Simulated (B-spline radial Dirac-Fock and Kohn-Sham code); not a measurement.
Md⁷⁶⁺: scattering cross sections and density moments

System: the Md⁷⁶⁺ ion in the configuration 1s2 2s2 2p6 3s2 3p6 3d7.

Input file task.json (cfg lists n, l and occupation; rrms is the nuclear radius in fm):

```json
{"items": [{
  "Z": 101,
  "q": 76,
  "cfg": [[1, 0, 2], [2, 0, 2], [2, 1, 6], [3, 0, 2], [3, 1, 6], [3, 2, 7]],
  "A": 258,
  "rrms": 5.8921,
  "do": ["scatter"],
  "s": [0.0, 0.08, 0.1, 0.13, 0.15, 0.19, 0.23, 0.29, 0.35, 0.43, 0.53, 0.65, 0.8, 0.98, 1.21, 1.48, 1.82, 2.23, 2.74, 3.37, 4.13, 5.08, 6.23],
  "pz": [0, 0.1, 0.2, 0.3, 0.4, 0.5, 0.6, 0.8, 1.0, 1.2, 1.4, 1.6, 1.8, 2.0, 2.5, 3.0, 4.0, 5.0, 7.0, 10.0, 15.0, 20.0, 30.0, 40.0, 60.0, 100.0],
  "hv_scatter": [1000, 2000, 17479.3, 30000, 50000, 100000, 500000, 1000000]
}]}
```

Run with: `python xray_run.py task.json out`

The computed values come from an atomic code on a B-spline grid: Dirac-Fock orbitals of the configuration average with a finite nucleus.

```
Sum of ⟨r⟩                          : 2.227 bohr
Sum of ⟨r²⟩                         : 0.2820 bohr²
Sum of ⟨1/r⟩                        : 717.26 per bohr
Langevin diamagnetic susceptibility : -0.223 × 10⁻⁶ cm³/mol
Lamb shielding (α²/3)Σ⟨1/r⟩         : 12730 ppm
```

Coherent scattering is the Thomson cross section weighted by f₀², without anomalous dispersion; incoherent scattering is Klein-Nishina weighted by S. The Lamb formula is the non-relativistic shielding expression. Electron correlation is left out. A dash stands where the photon energy is too low for the impulse approximation behind that column.

```tsv
hν (keV)	coherent (b)	incoherent (b)	incoherent per electron (b)
1	415.6	–	–
2	414.9	–	–
17.4793	355.6	–	–
30	274.6	–	–
50	169.2	–	–
100	68.56	6.691	0.268
500	4.845	6.502	0.260
1000	1.340	5.044	0.202
```

Incoherent scattering overtakes coherent scattering between 100 and 500 keV.
